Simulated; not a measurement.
Species: the einsteinium ion Es3+. Configuration: [Rn] 5f9 7p1 (not the ground configuration).

All-electron calculation, scalar-relativistic Kohn-Sham, PBE, spin-polarised, spherical densities, point nucleus; open shells are filled with parallel spins first (spin-orbit coupling, left out, can overturn this in heavy ions). Program: a radial shooting solver on a logarithmic mesh with Libxc functionals.

Energy parts (hartree):
| part | energy |
|---|---|
| total | -33828.7921 |
| kinetic | 41330.9316 |
| electron-nucleus | -86933.4373 |
| Hartree | 12312.8924 |
| exchange-correlation | -539.1788 |

Orbitals (lengths in bohr, moments of r in powers of bohr):
orbital  occ.  eigenvalue (hartree)   <1/r>      <r>
1s up       1             -5123.427   142.0  0.01216
1s down     1             -5123.426   142.0  0.01216
2s up       1             -987.0627   33.45  0.05104
2s down     1             -987.0616   33.45  0.05104
2p up       3             -795.2864   26.56  0.04873
2p down     3             -795.2852   26.56  0.04873
3s up       1             -256.0093   12.21   0.1320
3s down     1             -255.9820   12.21   0.1320
3p up       3             -203.7391   10.31   0.1382
3p down     3             -203.7099   10.31   0.1382
3d up       5             -163.8635   9.473   0.1262
3d down     5             -163.8404   9.474   0.1262
4s up       1             -69.00129   5.348   0.2837
4s down     1             -68.98378   5.347   0.2837
4p up       3             -52.00293   4.593   0.3093
4p down     3             -51.98855   4.593   0.3093
4d up       5             -36.81633   4.144   0.3197
4d down     5             -36.80014   4.144   0.3197
4f up       7             -21.36584   3.806   0.3100
4f down     7             -21.33974   3.806   0.3100
5s up       1             -16.94072   2.466   0.5773
5s down     1             -16.85837   2.472   0.5763
5p up       3             -11.52084   2.095   0.6546
5p down     3             -11.41568   2.101   0.6532
5d up       5              -6.34348   1.763   0.7549
5d down     5              -6.22183   1.768   0.7536
5f up       7              -1.59828   1.252    1.048
5f down     2              -1.47896   1.241    1.062
6s up       1              -3.52368   1.072    1.242
6s down     1              -3.41848   1.062    1.250
6p up       3              -2.18350  0.8482    1.527
6p down     3              -2.10693  0.8366    1.543
7p up       1              -0.73415  0.3513    3.571

The highest occupied level is 7p up at -19.977 eV. Spin moment in Bohr magnetons: 6.

Time and hardware: the calculation behind this took 0.43 s of wall time on one thread (processor not recorded).
